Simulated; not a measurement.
Molecule: HgI2, net charge 0, singlet state. SMILES: [I][Hg][I]
Geometry: optimised at B3LYP-D3(BJ)/def2-TZVP.

Wanted: vertical electron affinity (to the doublet state of charge -1; a negative value means that the extra electron is unbound and the number depends on the basis; each state is the SCF solution reached for its spin), in eV. Frozen core in correlated methods unless marked; unrestricted references for open shells; no spin-orbit coupling. Frozen are the shells of the preceding noble gas and the d and f shells that filled before the atom's block. Elements after Kr use the def2 effective core potentials (scalar-relativistic). Anions need diffuse functions: plain sets have none, and the def2-D sets add few, on some elements no p functions. 

```csv
level,program,vertical electron affinity (eV)
HF/def2-SVPD,unnamed code,0.32
HF/def2-TZVPPD,unnamed code,0.22
PBE0/def2-TZVPD,unnamed code,1.22
BHLYP/def2-TZVPD,unnamed code,1.07
CAM-B3LYP/def2-TZVPD,unnamed code,1.23
wB97M-V/def2-TZVPD,unnamed code,1.08
wB97X-V/def2-TZVPD,unnamed code,1.07
B2PLYP/def2-TZVPD,unnamed code,1.16
RI-MP2/def2-TZVPPD,unnamed code,1.25
```
